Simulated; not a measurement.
Abstraction of Cl: C2H2ClF + BCl2 → C2H2F + BCl3

Species: C2H2ClF (fluorochloroethylene) `C=C(F)Cl`, singlet; BCl2 `Cl[B]Cl`, doublet; C2H2F `C=[C]F`, doublet; BCl3 `ClB(Cl)Cl`, singlet. A radical takes Cl: the energy is the difference in strength between the C–Cl bond broken and the B–Cl bond made.

Shapes, held fixed at every level: PBE0-D4/def2-TZVP. Programs: an electronic-structure code. The zero-point and thermal change to 298 K, harmonic and unscaled (PBE0-D4/def2-TZVP), is -2.1 kJ/mol.

| level | kind | ΔH(298 K) (kJ/mol) |
| --- | --- | --- |
| HF/def2-TZVPP | Hartree–Fock | -119.7 |
| SPW92/def2-TZVPP | LDA | -82.8 |
| PBE-D4/def2-TZVPP | GGA | -89.3 |
| r2SCAN-D4/def2-TZVPP | meta-GGA | -95.1 |
| r2SCAN0-D4/def2-TZVPP | global hybrid | -98.6 |
| wB97M-V/def2-TZVPP | range-separated hybrid | -100.7 |
| B2PLYP/def2-TZVPP | double hybrid | -96.4 |

B2PLYP/def2-TZVPP gives ΔH(298 K) = -96.4 kJ/mol; the levels span -119.7 to -82.8. The median of the levels is -96.4. No measured value is set beside it here. Spin contamination: C2H2F (⟨S²⟩ up to 0.93). Open shells run unrestricted unless RO is named.

Timing: 32 timed runs behind this (inputs of 3 to 6 atoms) took 0.7 to 73 s of wall time each (median 3.7 s), on 2 to 4 threads of Arm Neoverse V1 (where recorded). Some hosts were shared with other jobs. The program was a development build.
